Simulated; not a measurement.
Candidate structures and what became of them. C2H8OSi, drawn as CO[SiH2]C. Multiplicity 1 throughout.

Start A:

```xyz
12

C      1.6000     0.8029     0.4604
O      0.9182    -0.2907     1.0218
Si    -0.1258    -0.9738    -0.1795
C     -1.7353    -0.0276    -0.2323
H      2.2564     0.4845    -0.3805
H      2.2557     1.2435     1.2391
H      0.8956     1.6011     0.1342
H      0.5089    -0.9449    -1.5073
H     -0.4101    -2.3724     0.1732
H     -2.4153    -0.4984    -0.9714
H     -2.2083    -0.0477     0.7709
H     -1.5401     1.0234    -0.5284
```
Charge 0, spin multiplicity 1.

The numbers are results of B3LYP (VWN5)/def2-TZVP, restricted, not measurements.

```csv
,start,first stationary point,final structure,"point group; torsions C1-O2-Si3-C4, H5-C1-O2-Si3, O2-Si3-C4-H10 (°)",ΔE (kcal/mol)
A,force-field geometry of the drawing,minimum,same bonds,"C1; -70, -50, -178",0.7
B,"torsions set: C1-O2-Si3-C4 = -60 deg, H5-C1-O2-Si3 = -60 deg, O2-Si3-C4-H10 = -60 deg",minimum,same bonds,"C1; -69, -51, -58",0.7
C,"torsions set: C1-O2-Si3-C4 = -60 deg, H5-C1-O2-Si3 = -60 deg, O2-Si3-C4-H10 = 60 deg",minimum,same bonds,"C1; -70, -51, 63",0.7
D,"torsions set: C1-O2-Si3-C4 = 180 deg, H5-C1-O2-Si3 = 120 deg, O2-Si3-C4-H10 = 60 deg",minimum,same bonds,"Cs; 180, -180, 60",0.0
E,flat 2D drawing with 0.05 A of noise,minimum,same bonds,"Cs; -180, 61, -60",0.0
F,"torsions set: C1-O2-Si3-C4 = 60 deg, H5-C1-O2-Si3 = 0 deg, O2-Si3-C4-H10 = 180 deg",minimum,same bonds,"C1; 70, 50, 178",0.7
G,"torsions set: C1-O2-Si3-C4 = -120 deg, H5-C1-O2-Si3 = -60 deg, O2-Si3-C4-H10 = -120 deg",minimum,same bonds,"Cs; 180, -61, -180",0.0
```

ΔE is the electronic energy of the final structure above the lowest one found. Bonds are judged by distance (1.2 times the sum of covalent radii, 1.32 for bridging hydrogen, 1.5 where pieces are held stiffly; atoms across a flat four-ring of two O, N, S or halogen bridges, and doubly bridged s-block atoms, are not joined). An optimiser finds the nearest stationary point, so a lower structure may exist.
